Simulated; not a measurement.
A set of 12 reactions (ligand exchange), with CCSD(T)/CBS values in kJ/mol:

```json
{"reaction": "`CSC[CH2][AlH2]` + `N[SiH2]O[SiH3]` → `[AlH2][NH][SiH2]O[SiH3]` + `CCSC`", "ΔE": "-76.7"}
{"reaction": "`O[SiH2][O][GeH3]` + `O[SiH3]` → `[SiH3][O][GeH3]` + `O[SiH2]O`", "ΔE": "0.0"}
{"reaction": "`[AlH2][CH](S)O[SiH3]` + `N=C=CO` → `N=C=C[O][AlH2]` + `[SiH3]OCS`", "ΔE": "-129.7"}
{"reaction": "`[SiH3][O][Cd][Cl]` + `CC(N)S` → `CC(S)N[SiH3]` + `[OH][Cd][Cl]`", "ΔE": "50.5"}
{"reaction": "`C[SiH](Cl)Cl` + H–F → `C[SiH](F)Cl` + HCl", "ΔE": "-41.1"}
{"reaction": "`O=C[Te][SiH3]` + `[OH][GeH]` → `[SiH3][O][GeH]` + `O=C[TeH]`", "ΔE": "-30.3"}
{"reaction": "`F[SiH2]B1CO[SiH2]1` + `NC[SiH3]` → `F[SiH2]NC[SiH3]` + `B1CO[SiH2]1`", "ΔE": "-80.6"}
{"reaction": "`[OH][Ga]([OH])[Cl]` + `O[SiH3]` → `[OH][Ga]([OH])[O][SiH3]` + HCl", "ΔE": "41.9"}
{"reaction": "`CO[B]([AlH2])[SiH3]` + `N[SiH2]CF` → `FC[SiH2][NH][AlH2]` + `COB[SiH3]`", "ΔE": "-174.1"}
{"reaction": "`BN[SiH2]CO` + `BNCC=C` → `BN(B)CC=C` + `N[SiH2]CO`", "ΔE": "34.8"}
{"reaction": "`F[SiH]([SiH3])Cl` + `CN[SiH2]Cl` → `CN([SiH3])[SiH2]Cl` + `F[SiH2]Cl`", "ΔE": "-58.0"}
{"reaction": "`O[SiH](Cl)[Si](O)(Cl)Cl` + H₂S → `O[SiH](S)Cl` + `O[SiH](Cl)Cl`", "ΔE": "-75.0"}
```

Isolated molecules relaxed with PBE0-D4/def2-TZVP; ΔE leaves out vibrations. CCSD(T)/CBS is the MP2 limit (def2-TZVPP, def2-QZVPP) plus CCSD(T) − MP2 in def2-TZVPP, frozen cores. This one scheme is used for every species. Functionals use def2-TZVPP. B3LYP here is the variant with VWN-RPA as its local correlation; programs differ in this. Elements past krypton have def2 core potentials. For Cd, Ga, Ge, Te outer-core shells are correlated without core-valence functions, which leaves a few kJ/mol of doubt a bond. Scalar relativity is left out up to krypton. One conformer a species, not always the lowest. Close contacts that the SMILES don't draw, and that count in the energies: Al···S 2.49 Å in `CSC[CH2][AlH2]`; S···Al 2.50 Å in `[AlH2][CH](S)O[SiH3]`; Al···F 2.01 Å in `FC[SiH2][NH][AlH2]`.

Q: Give the mean, mean absolute and largest difference (level minus CCSD(T)/CBS, kJ/mol) for: B3LYP-D4, ωB97M-V, B2PLYP, PBE, r2SCAN, PBE0, B3LYP, HF/def2-TZVPP, MP2/def2-TZVPP, HF/def2-QZVPP, MP2/def2-QZVPP, SCS-MP2/def2-QZVPP, MP2/CBS(def2), CCSD/CBS(def2). (An estimate is asked.)

A: the program gave:
| level | mean | mean absolute | largest |
| --- | --- | --- | --- |
| B3LYP-D4 | 1.0 | 4.3 | 9.6 |
| ωB97M-V | 0.0 | 2.4 | 5.8 |
| B2PLYP | -1.4 | 4.2 | -8.2 |
| PBE | 11.8 | 13.5 | 30.8 |
| r2SCAN | 3.6 | 5.0 | 11.2 |
| PBE0 | 8.4 | 8.8 | 20.8 |
| B3LYP | 1.1 | 7.4 | 12.8 |
| HF/def2-TZVPP | -8.1 | 14.3 | -36.2 |
| MP2/def2-TZVPP | -3.3 | 3.9 | -11.5 |
| HF/def2-QZVPP | -9.3 | 15.1 | -38.5 |
| MP2/def2-QZVPP | -3.2 | 4.1 | -10.9 |
| SCS-MP2/def2-QZVPP | -4.7 | 5.4 | -10.5 |
| MP2/CBS(def2) | -2.3 | 4.6 | -9.5 |
| CCSD/CBS(def2) | -1.5 | 2.1 | -7.3 |

The largest T1 diagnostic in the set is 0.016, for `O=C[TeH]` (customary mark 0.02).

CCSD(T)/CBS is a level of theory with its own doubt, and the functionals carry their triple-zeta basis error, so these figures describe this set and don't rank the functionals.

Wall-clock times of runs on species here (2 to 15 atoms): PBE0-D4/def2-TZVPP single point (46 runs), 0.15 to 8.5 s each on 2 to 4 threads, plus one NVIDIA H100 GPU for one of the runs; CCSD(T)/def2-QZVPP single point (6 runs), 0.75 s to 1.9 min each on 2 threads, plus one NVIDIA H100 GPU for 3 of the runs; B97M-V/def2-TZVPP single point (37 runs), 0.45 to 15 s each on 2 to 4 threads; MP2/def2-QZVPP single point (40 runs), 3.4 to 37 s each on 2 to 4 threads, plus one NVIDIA H100 GPU for 2 of the runs; PBE0-D4/def2-TZVP relaxation (46 runs), 0.6 to 94 s each on 2 to 4 threads, plus one NVIDIA H100 GPU for 2 of the runs; PBE0-D4/def2-TZVP vibrational analysis (36 runs), 1.2 s to 3.9 min each on 2 to 4 threads. They ran on various AMD EPYC, Arm Neoverse and Intel Xeon processors (where recorded). Some hosts and some GPUs were shared, and the program was a development build.
